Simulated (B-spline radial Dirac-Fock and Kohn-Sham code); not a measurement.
## How the binding energies of Cf add up

System: the Cf atom, configuration [Rn] 5f9 7s2 7p1 (an excited configuration); nuclear rms radius 5.8435 fm (A = 251).

Level of theory: multi-electron Dirac-Fock with separately optimised hole states, Breit and Lamb-shift corrections added in first order; a radial finite-basis atomic code. Correlation energy is missing from these numbers. Energies are counted from the vacuum level.

All terms are in eV, carry their sign (relaxation lowers the binding energy) and add up to the binding energy; ⟨r⟩ is the mean radius of the orbital in the initial state.

```csv
subshell,−ε (Koopmans),relaxation,Gaunt,retardation,self-energy,vacuum polarisation,binding energy,⟨r⟩ (bohr)
1s,135983.4,-113.52,-664.71,64.74,-443.72,122.09,134948.3,0.012
2s,26234.5,-69.01,-83.71,6.68,-75.89,20.37,26032.9,0.051
2p1/2,25330.3,-75.35,-140.28,12.61,-9.18,3.02,25121.1,0.041
2p3/2,20059.0,-67.89,-85.65,21.18,-7.07,-0.58,19919.0,0.052
3s,6851.6,-40.71,-17.07,1.41,-17.84,4.82,6782.2,0.133
3p1/2,6438.7,-42.50,-28.35,2.04,-2.63,0.79,6368.0,0.125
3p3/2,5192.7,-38.36,-16.78,4.38,-1.92,-0.19,5139.8,0.145
3d3/2,4552.6,-42.35,-12.60,1.27,1.07,-0.21,4499.7,0.125
3d5/2,4311.2,-41.04,-8.89,1.38,0.48,-0.19,4262.9,0.130
4s,1862.8,-20.86,-4.07,0.34,-4.85,1.32,1834.7,0.289
4p1/2,1671.6,-21.12,-6.85,0.46,-0.62,0.21,1643.7,0.286
4p3/2,1332.5,-18.93,-3.63,1.08,-0.44,-0.07,1310.6,0.323
4d3/2,1030.7,-19.36,-2.17,0.18,0.34,-0.07,1009.7,0.317
4d5/2,969.5,-18.74,-1.26,0.22,0.19,-0.07,949.9,0.328
4f5/2,571.6,-19.91,-0.03,-0.11,0.31,-0.05,551.8,0.313
4f7/2,555.1,-19.56,0.39,-0.10,0.25,-0.05,536.0,0.318
5s,447.0,-9.92,-0.93,0.07,-1.25,0.34,435.3,0.594
5p1/2,367.0,-9.60,-1.54,0.09,-0.11,0.04,355.9,0.614
5p3/2,281.5,-8.31,-0.71,0.25,-0.07,-0.03,272.6,0.690
5d3/2,161.6,-7.43,-0.27,0.01,0.11,-0.02,154.0,0.761
5d5/2,148.5,-7.04,-0.08,0.02,0.08,-0.02,141.4,0.788
5f,18.72,-4.50,0.16,-0.03,0.06,-0.01,14.40,1.134
6s,74.60,-3.04,-0.16,0.01,-0.24,0.07,71.24,1.309
6p1/2,48.08,-2.79,-0.24,0.01,0.00,0.00,45.07,1.442
6p3/2,33.00,-2.14,-0.08,0.03,0.01,-0.01,30.82,1.693
7s,7.80,-0.38,-0.01,0.00,-0.02,0.01,7.39,3.734
7p,3.79,-0.10,-0.01,0.00,0.01,0.00,3.69,5.707
```

For the deepest level, K (1s), the Breit terms make up -0.445 % of the binding energy, QED -0.238 % and orbital relaxation -0.084 %.

Spin-orbit splittings: 2p 5202.1 eV, 3p 1228.2 eV, 3d 236.8 eV, 4p 333.1 eV, 4d 59.80 eV, 4f 15.85 eV, 5p 83.23 eV, 5d 12.57 eV.

Values without a named source are computed, but for edge energies of neutral atoms, which are taken from tables.
